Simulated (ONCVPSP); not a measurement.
**Pseudopotential generation for chromium: ONCV, PW91, scalar-relativistic.**

Input for ONCVPSP 4.0.1:

```
# ATOM AND REFERENCE CONFIGURATION
# atsym  z   nc   nv     iexc    psfile
  Cr 24.00    3    5  -109134      upf
#
#   n    l    f
    1    0    2.00
    2    0    2.00
    2    1    6.00
    3    0    2.00
    3    1    6.00
    3    2    5.00
    4    0    0.75
    4    1    0.25
#
# PSEUDOPOTENTIAL AND OPTIMIZATION
# lmax
    2
#
#   l,   rc,      ep,       ncon, nbas, qcut
    0    1.25    0.00    4    9   12.50
    1    1.95    0.00    5    9    5.90
    2    1.50    0.00    4    9    9.70
#
# LOCAL POTENTIAL
# lloc, lpopt,  rc(5),   dvloc0
    4    5    1.00    0.00
#
# VANDERBILT-KLEINMAN-BYLANDER PROJECTORs
# l, nproj, debl
    0    2    2.80
    1    2    1.20
    2    1    1.90
#
# MODEL CORE CHARGE
# icmod, fcfact, rcfact
    0    0.00    0.00
#
# LOG DERIVATIVE ANALYSIS
# epsh1, epsh2, depsh
   -4.00    5.00    0.02
#
# OUTPUT GRID
# rlmax, drl
    6.00    0.01
#
# TEST CONFIGURATIONS
# ncnf
    4
# nvcnf
#   n    l    f
    5
    3    0    2.00
    3    1    6.00
    3    2    5.00
    4    0    1.00
    4    1    0.00
#
    5
    3    0    2.00
    3    1    6.00
    3    2    5.00
    4    0    0.00
    4    1    0.00
#
    5
    3    0    2.00
    3    1    6.00
    3    2    4.00
    4    0    0.00
    4    1    0.00
#
    5
    3    0    2.00
    3    1    6.00
    3    2    5.00
    4    0    0.00
    4    1    1.00
#
```

Command:

```bash
oncvpsp.x < Cr.dat > Cr.out
```

Output (shortened: citation, most of the input echo, consistency checks and plot data are left out):

```
ONCVPSP  (Optimized Norm-Conservinng Vanderbilt PSeudopotential)
scalar-relativistic version 4.0.1

#   n    l    f        energy (Ha)
    1    0    2.00    -2.1619001E+02
    2    0    2.00    -2.4535136E+01
    2    1    6.00    -2.0629302E+01
    3    0    2.00    -2.7325607E+00
    3    1    6.00    -1.6851196E+00
    3    2    5.00    -1.2265021E-01
    4    0    0.75    -1.5850782E-01
    4    1    0.25    -4.5161989E-02

Reference configufation results
  iterations    39
  all-electron total energy (Ha)   -1.05080039D+03

Begin loop to  construct optimized pseudo wave functions
and semi-local pseudopoentials for all angular momenta

Calculating optimized projector #   1

 for l=   0

    Fraction of norm inside rc  0.856564
    Optimizing pswf for qcut=  12.50 a_B^-1,  ecut=  78.18 Ha
    Residual kinetic energy error=  6.36D-09 Ha

    Energy error per electron        Cutoff
         Ha          eV             Ha
         0.01000     0.27211       33.61
         0.00100     0.02721       43.94
         0.00010     0.00272       52.63
         0.00001     0.00027       60.06

Calculating optimized projector #   2

 for l=   0

    Fraction of norm inside rc  0.027894
    Optimizing pswf for qcut=  12.50 a_B^-1,  ecut=  78.18 Ha
    Residual kinetic energy error=  8.38D-10 Ha

    Energy error per electron        Cutoff
         Ha          eV             Ha
         0.01000     0.27211       21.09
         0.00100     0.02721       34.56
         0.00010     0.00272       45.43
         0.00001     0.00027       54.52

Calculating optimized projector #   1

 for l=   1

    Fraction of norm inside rc  0.977468
    Optimizing pswf for qcut=   5.89 a_B^-1,  ecut=  17.35 Ha
    Residual kinetic energy error=  8.99D-04 Ha

    Energy error per electron        Cutoff
         Ha          eV             Ha
         0.01000     0.27211       13.89
         0.00100     0.02721       17.37
         0.00010     0.00272       58.27
         0.00001     0.00027       70.16

Calculating optimized projector #   2

 for l=   1

    Fraction of norm inside rc  0.026825
    Optimizing pswf for qcut=   5.89 a_B^-1,  ecut=  17.35 Ha
    Residual kinetic energy error=  9.50D-05 Ha

    Energy error per electron        Cutoff
         Ha          eV             Ha
         0.01000     0.27211        8.85
         0.00100     0.02721       13.58
         0.00010     0.00272       17.27
         0.00001     0.00027       31.99

Calculating optimized projector #   1

 for l=   2

    Fraction of norm inside rc  0.622328
    Optimizing pswf for qcut=   9.70 a_B^-1,  ecut=  47.03 Ha
    Residual kinetic energy error=  1.95D-05 Ha

    Energy error per electron        Cutoff
         Ha          eV             Ha
         0.01000     0.27211       31.69
         0.00100     0.02721       37.95
         0.00010     0.00272       42.96
         0.00001     0.00027       80.18

Construct Vanderbilt / Kleinmman-Bylander projectors

B matrix Hermiticity error, ll=   0
   1   2    1.9306E-04

  Orthonormal projector coefficients  1.7494E+01  1.5957E+00

B matrix Hermiticity error, ll=   1
   1   2    6.2334E-05

  Orthonormal projector coefficients  7.1421E+00 -1.4040E+00

Pseudoatom total energy  -84.826319

Diagnostic tests using Vanderbilt-Kleinman-Bylander pseudopotentials
  1 or more projectors used as specified by nproj input data

   l    rcore       rmatch      e in        delta e   norm test  slope test

   0   1.2561552   1.2942948  -2.7325607  -0.0000030   1.0001424   1.0001494
   0   1.2561552   1.2942948  -0.1585078   0.0000045   1.0000640   1.0000530

   1   1.9556623   2.0150404  -1.6851196  -0.0000002   1.0001264   1.0001191
   1   1.9556623   2.0150404  -0.0451620   0.0000008   1.0000204   1.0000176

   2   1.5030821   1.5487190  -0.1226502  -0.0000005   1.0000007   1.0000008

 Testing for bound ghosts
   n   l    E NL Schr. Eq   E Basis Diag.   E Cutoff

   1   0       -2.732564       -2.732532    221.48
   2   0       -0.158503        0.102266    221.48

   2   1       -1.685120       -1.685118    103.92
   3   1       -0.045161        0.037409    103.92

   3   2       -0.122651       -0.112500    152.35

 Testing for highly-localized positive-energy ghosts
       l    <radius>/rc     E Basis Diag.   E Cutoff

Test configuration 0

   n   l     f        eae           eps        diff
   1   0  2.0000 -216.19000964
   2   0  2.0000  -24.53513596
   2   1  6.0000  -20.62930198
   3   0  2.0000   -2.73256067   -2.73256369   -3.02D-06
   3   1  6.0000   -1.68511963   -1.68511985   -2.18D-07
   3   2  5.0000   -0.12265021   -0.12265072   -5.03D-07
   4   0  0.7500   -0.15850782   -0.15850332    4.50D-06
   4   1  0.2500   -0.04516199   -0.04516120    7.94D-07

    Total energies and differences
      AE_ref= -1.05080039D+03  AE_tst= -1.05080039D+03  dif=  0.00D+00
      PS_ref= -8.48263186D+01  PS_tst= -8.48263186D+01  dif= -3.20D-12
      PSP excitation error=  3.20D-12

Test configuration 1

   n   l     f        eae           eps        diff
   1   0  2.0000 -216.17616853
   2   0  2.0000  -24.52253141
   2   1  6.0000  -20.61660215
   3   0  2.0000   -2.71880111   -2.71884794   -4.68D-05
   3   1  6.0000   -1.67118474   -1.67113476    5.00D-05
   3   2  5.0000   -0.10913239   -0.10912606    6.34D-06
   4   0  1.0000   -0.14878377   -0.14879598   -1.22D-05

    Total energies and differences
      AE_ref= -1.05080039D+03  AE_tst= -1.05082835D+03  dif= -2.80D-02
      PS_ref= -8.48263186D+01  PS_tst= -8.48542882D+01  dif= -2.80D-02
      PSP excitation error=  2.89D-06

Test configuration 2

   n   l     f        eae           eps        diff
   1   0  2.0000 -216.43534616
   2   0  2.0000  -24.77179456
   2   1  6.0000  -20.86673682
   3   0  2.0000   -2.97617355   -2.97583540    3.38D-04
   3   1  6.0000   -1.93002704   -1.93027945   -2.52D-04
   3   2  5.0000   -0.36515727   -0.36520168   -4.44D-05

    Total energies and differences
      AE_ref= -1.05080039D+03  AE_tst= -1.05057346D+03  dif=  2.27D-01
      PS_ref= -8.48263186D+01  PS_tst= -8.45994369D+01  dif=  2.27D-01
      PSP excitation error=  4.22D-05

Test configuration 3

psatom: WARNING lschvkbb convergence error n,l,iter=   3   1   4
ea(ii),et,emin,emax -4.921077E-02 -5.413184E-02 -5.413184E-02 -5.413184E-02
run_config: WARNING for fully non-local PS atom, stg. 1
 WARNING no output for configuration 4

Test configuration 4

   n   l     f        eae           eps        diff
   1   0  2.0000 -216.22767520
   2   0  2.0000  -24.56930137
   2   1  6.0000  -20.66372240
   3   0  2.0000   -2.77009485   -2.77000234    9.25D-05
   3   1  6.0000   -1.72309078   -1.72326441   -1.74D-04
   3   2  5.0000   -0.15893493   -0.15897517   -4.02D-05
   4   1  1.0000   -0.06407186   -0.06405785    1.40D-05

    Total energies and differences
      AE_ref= -1.05080039D+03  AE_tst= -1.05071290D+03  dif=  8.75D-02
      PS_ref= -8.48263186D+01  PS_tst= -8.47388451D+01  dif=  8.75D-02
      PSP excitation error=  1.61D-05
```

The run took about 6.2 s on one core of a shared server CPU.
